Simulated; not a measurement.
Values are calculated unless marked as measured or tabulated.
Species: the mercury ion Hg2+. Configuration: [Xe] 4f14 5d9 6s1 (not the ground configuration).

Code: a radial shooting solver on a logarithmic mesh with Libxc functionals. Model: scalar-relativistic Kohn-Sham, PBE, spin-polarised, spherical densities, finite nucleus; open shells are filled with parallel spins first (spin-orbit coupling, left out, can overturn this in heavy ions); Fermi nuclear charge, rms radius 5.4648 fm.

Energy parts (Ry):
| part | energy |
|---|---|
| total | -39233.3619 |
| kinetic | 44014.8953 |
| electron-nucleus | -97586.1734 |
| Hartree | 15076.9761 |
| exchange-correlation | -739.0599 |

Orbitals (lengths in bohr, moments of r in powers of bohr; r(90%) holds 90 % of the orbital's charge):
orbital,occ.,eigenvalue (Ry),r(90%),<r^2>,<r^4>,<r>
1s up,1,-6112.072,0.0304,0.0003809,3.995e-07,0.01659
1s down,1,-6112.070,0.0304,0.0003809,3.995e-07,0.01659
2s up,1,-1084.750,0.109,0.005797,0.00005825,0.06994
2s down,1,-1084.743,0.109,0.005797,0.00005825,0.06994
2p up,3,-935.9755,0.103,0.004898,0.00004760,0.06328
2p down,3,-935.9697,0.103,0.004898,0.00004760,0.06328
3s up,1,-258.7206,0.265,0.03734,0.002100,0.1807
3s down,1,-258.7172,0.265,0.03734,0.002100,0.1807
3p up,3,-215.7115,0.272,0.03848,0.002319,0.1821
3p down,3,-215.7078,0.272,0.03848,0.002319,0.1821
3d up,5,-170.3723,0.256,0.03187,0.001782,0.1650
3d down,5,-170.3669,0.256,0.03187,0.001782,0.1650
4s up,1,-58.21343,0.572,0.1799,0.04667,0.3993
4s down,1,-58.20585,0.572,0.1799,0.04666,0.3993
4p up,3,-44.10594,0.617,0.2057,0.06249,0.4254
4p down,3,-44.09855,0.617,0.2056,0.06247,0.4254
4d up,5,-27.34111,0.669,0.2327,0.08569,0.4489
4d down,5,-27.33248,0.669,0.2327,0.08560,0.4488
4f up,7,-8.75640,0.772,0.2810,0.1594,0.4825
4f down,7,-8.74508,0.771,0.2804,0.1584,0.4821
5s up,1,-10.39032,1.29,0.9099,1.198,0.9009
5s down,1,-10.34732,1.28,0.9073,1.190,0.8996
5p up,3,-6.59127,1.50,1.211,2.202,1.036
5p down,3,-6.53695,1.49,1.205,2.176,1.033
5d up,5,-2.35730,2.15,2.324,9.337,1.413
5d down,4,-2.27917,2.14,2.301,9.191,1.405
6s up,1,-1.86106,3.34,6.012,53.61,2.315
6s down,0,-1.76595,3.37,6.105,55.50,2.332
6p up,0,-1.19405,4.28,9.712,141.6,2.938
6p down,0,-1.11333,4.33,9.952,149.4,2.974

The highest occupied level is 6s up at -25.321 eV. The density falls to 0.001 e/bohr^3 at r = 3.65 bohr. Spin moment in Bohr magnetons: 2.

Timing: the run behind this took 0.42 s of wall time on one thread (processor not recorded).
